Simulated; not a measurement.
Values are calculated unless marked as measured or tabulated.
Species: Rh III. Configuration: [Ar] 3d10 4s2 4p5.5 4d7 5p0.5 (fractional occupations, a model configuration). Level of theory: scalar-relativistic Kohn-Sham, PBE, spin-polarised, spherical densities, finite nucleus; open shells are filled with parallel spins first (spin-orbit coupling, left out, can overturn this in heavy ions); Fermi nuclear charge, rms radius 4.4945 fm (a radial shooting solver on a logarithmic mesh with Libxc functionals).

Normalised radial functions P(r) = r R(r), r in bohr:

r	5s up	5p up
0.001482	0.0216	0.0004
0.001977	0.0276	0.0007
0.002637	0.0351	0.0012
0.003545	0.0445	0.0020
0.004729	0.0550	0.0034
0.006307	0.0667	0.0056
0.008412	0.0785	0.0093
0.01122	0.0884	0.0151
0.01496	0.0932	0.0242
0.02012	0.0881	0.0381
0.02683	0.0675	0.0569
0.03579	0.0268	0.0807
0.04774	-0.0334	0.1059
0.06367	-0.1013	0.1239
0.08492	-0.1493	0.1198
0.1142	-0.1366	0.0746
0.1523	-0.0378	-0.0150
0.2031	0.1179	-0.1246
0.2709	0.2284	-0.1902
0.3613	0.1724	-0.1404
0.4819	-0.0651	0.0359
0.6427	-0.3159	0.2398
0.8641	-0.3300	0.3061
1.152	-0.0177	0.1303
1.537	0.4233	-0.2101
2.05	0.7000	-0.5265
2.734	0.6670	-0.6486
3.647	0.4171	-0.5322
4.903	0.1610	-0.2875
6.54	0.0361	-0.0965
8.723	0.0038	-0.0171

5s up (empty): eigenvalue -21.613 eV, 4 radial nodes at r = 0.0411, 0.164, 0.451, 1.17 bohr, <r> = 2.58 bohr, 90 % of the charge inside 3.75 bohr. 5p up: eigenvalue -15.308 eV, 3 radial nodes at r = 0.146, 0.459, 1.30 bohr, <r> = 3.11 bohr, 90 % of the charge inside 4.54 bohr.

The run behind this took 0.21 s (wall time) on one thread (processor not recorded).
